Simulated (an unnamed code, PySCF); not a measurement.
Species: CH₅FO, charge 0, multiplicity 1. 
Geometry from a B3LYP-D3(BJ)/def2-TZVP (unnamed code) optimisation:
SMILES: CO.F
```xyz
8

F      0.0272    -1.7417     0.8145
H     -0.2712    -0.9032     0.4831
C      0.5842     1.2305    -0.5789
O     -0.6190     0.5612    -0.1790
H      1.0934     0.6914    -1.3810
H      1.2289     1.2540     0.2963
H      0.3720     2.2536    -0.8952
H     -1.2218     0.5067    -0.9281
```

Wanted: atomisation energy (electronic, to ground-state atoms), in kcal/mol. Valence correlation only, unless marked. Open shells are spin-unrestricted. Spin-orbit coupling is left out. Non-relativistic. The coupled-cluster limit lacks core correlation, which all-electron functionals hold. CBS marks a two-point X^-3 extrapolation of the correlation energy; Hartree-Fock from the larger set.

```csv
level,program,atomisation energy (kcal/mol),minus last row
PBE-D4/def2-TZVPD,unnamed code + dftd4,671.9,7.9
BP86/def2-TZVPD,PySCF,680.6,16.6
TPSS-D4/def2-TZVPD,PySCF + dftd4,663.4,-0.6
M06-L-D4/def2-TZVPD,PySCF + dftd4,646.9,-17.1
PBE0/STO-3G,unnamed code,699.0,35.0
r2SCANh-D4/def2-TZVPD,unnamed code + dftd4,653.3,-10.7
B2GP-PLYP-D4/def2-TZVPD,unnamed code + dftd4,651.2,-12.8
MP2/cc-pVDZ,unnamed code,616.6,-47.4
CCSD/cc-pVTZ,unnamed code,638.9,-25.1
"CCSD(T)/CBS(cc-pVTZ,cc-pVQZ)",unnamed code,664.0,0.0
```
